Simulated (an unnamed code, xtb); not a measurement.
## C3H8AlCl: 3 structures ranked

3 gas-phase structures of C3H8AlCl, found in a search over its isomers (lower ones may exist). Each was relaxed with GFN2-xTB; where two conformers were screened, the lower at r2SCAN-D4/def2-SVP is listed:

A. `CC[CH2][AlH][Cl]`, a singlet
B. `C[CH2][Al]([CH3])[Cl]`, a singlet
C. `C[CH](C)[AlH][Cl]`, a singlet

Question: Which do you expect lowest at r2SCAN-D4/def2-SVP, and how would the others follow?

Answer: Calculated order at r2SCAN-D4/def2-SVP: B (0.000), A (0.484), C (0.616) eV.

Energies above the lowest of each column, in eV; the last columns are at PBE-D3(BJ)/def2-SVP geometries (a dash: not run or not comparable):

```csv
structure,GFN2-xTB,HF/STO-3G,r2SCAN-D4/def2-SVP,PBE-D3(BJ)/def2-SVP,CCSD(T)/def2-SVP + ΔMP2/def2-TZVPP
B,0.574,0.000,0.000,0.000,0.000
A,0.000,0.649,0.484,0.385,0.433
C,0.201,0.754,0.616,0.520,–
```

CCSD(T)/def2-SVP + ΔMP2/def2-TZVPP puts B lowest of those it was run on; GFN2-xTB picks A. Flexible structures stand in one conformer each, not always the lowest. Frequencies (PBE-D3(BJ)/def2-SVP) were run for A, B alone. ΔMP2 is the change of the MP2 energy from the smaller to the larger basis.

Programs: unnamed code, xtb 6.7.1.

Wall-clock times with 13 atoms in the input: unnamed code (15 runs), 0.14 to 62 s each. They ran on 2 threads of Intel Xeon 6975P-C (Granite Rapids). Each time covers all that its run computed. The hosts were shared, so the times are rough. The unnamed code was a development build.
